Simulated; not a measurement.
Reaction (cleavage of the Si–Si bond): `C=C[SiH2][SiH2]S` + HI → `C=C[SiH2]I` + `[SiH3]S`

Isolated molecules relaxed with PBE0-D4/def2-TZVP; ΔE leaves out vibrations. CCSD(T)/CBS adds triple-zeta CCSD(T) − MP2 to the extrapolated MP2 energy (def2 sets, frozen cores). Functionals use def2-TZVPP. def2 core potentials past Kr. For I outer-core shells are correlated without core-valence functions, which leaves a few kJ/mol of doubt a bond. One conformer a species, not always the lowest.

```tsv
level	ΔE (kJ/mol)
ωB97M-V	-87.4
MP2/def2-TZVPP	-93.3
HF/CBS(def2)	-108.4
CCSD/CBS(def2)	-90.6
```

Problem. What does CCSD(T)/CBS give? (An estimate is asked.)

Solution. The program gave: -87.7 kJ/mol. The listed levels differ from it by 0.3, -5.6, -20.7, -2.9 kJ/mol.

Largest T1 diagnostic among the species: 0.012.

The D4 term adds +7.5 kJ/mol with B3LYP and +4.7 kJ/mol with PBE0; it sums over pairs of atoms, weighted by their polarisabilities, and B3LYP, whose exchange is more repulsive, gets the larger term. In def2-TZVPP, CCSD(T) changes the Hartree–Fock value by +26.1 kJ/mol (the triples alone add +2.9 kJ/mol) and MP2 changes it by +14.0 kJ/mol. From PBE to PBE0 (25 % exact exchange), in def2-TZVPP and without D4, ΔE moves by −6.4 kJ/mol.

B3LYP here is the variant with VWN-RPA as its local correlation; programs differ in this.

CCSD(T)/CBS has its own doubt, a few kJ/mol and more with outer-core shells, so smaller differences from it don't rank the levels.

Wall-clock times of runs on species here (2 to 13 atoms): PBE0-D4/def2-TZVPP single point (4 runs), 0.35 to 5.5 s each; wB97M-V/def2-TZVPP single point (4 runs), 1.2 to 19 s each; PBE0-D4/def2-TZVP relaxation (4 runs), 2 to 65 s each; CCSD(T)/def2-TZVPP single point (4 runs), 0.8 s to 5 min each. They ran on 2 to 4 threads of Arm Neoverse V1 (where recorded). Some hosts were shared, so the times are rough. The program was a development build.
